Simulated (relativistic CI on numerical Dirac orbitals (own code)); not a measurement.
## Bk⁹⁺: q coefficients and field-shift factors

Method of calculation: Dirac-Coulomb-Breit CI, KLI orbitals optimised for each configuration, derivatives by finite differences, unscaled Slater integrals, QED left out (own radial code, finite nucleus).

CI space (outside the closed core [Xe] 4f14 5d10 6s2): 5f6 6p2. The list is cut by size and lacks configurations that can hold low levels.

With x = (α/α₀)² − 1 an excitation energy changes as ω = ω₀ + qx; K = 2q/ω₀ is the relative enhancement. Terms are leading LS components, so labels can repeat. The field-shift factor is F = δν/δ⟨r²⟩ for the transition from the lowest level.

Lowest level 5f6 6p2 7F_0.

```
       Level  ω₀ (cm⁻¹)  q (cm⁻¹)      K  F (GHz/fm²)
5f6 6p2 7F_1     6259.6     11260    3.6         1.95
5f6 6p2 7F_2    11908.2     18370   3.09         3.44
5f6 6p2 7F_3    16494.5     22380   2.71         4.35
5f6 6p2 7F_4    20266.6     24530   2.42         4.97
5f6 6p2 7F_5    23326.2     24710   2.12         5.54
5f6 6p2 7F_0    24005.7     14970   1.25          5.1
5f6 6p2 7F_6    24996.9     19260   1.54         5.84
5f6 6p2 5D_1    33173.6     20300   1.22         6.94
5f6 6p2 5L_6    34576.1     11970  0.693         6.32
5f6 6p2 5G_2    39839.8     11110  0.558          6.3
5f6 6p2 5H_3    41465.4     12340  0.595         6.52
5f6 6p2 7F_2    41536.9     22100   1.06          8.5
5f6 6p2 5I_5    42721.5     15950  0.747         7.11
```

At this charge energies of transitions that change n are usually good to better than 1 %, and those within a shell (Δn = 0) to a few per cent. Terms inside the open d or f shell come out 10 to 20 % too wide with unscaled integrals. Levels and lines within the n = 5 or 6 shells can be off by up to 10 % or somewhat more, and those that change n by about 2 %, since core polarisation is missing.
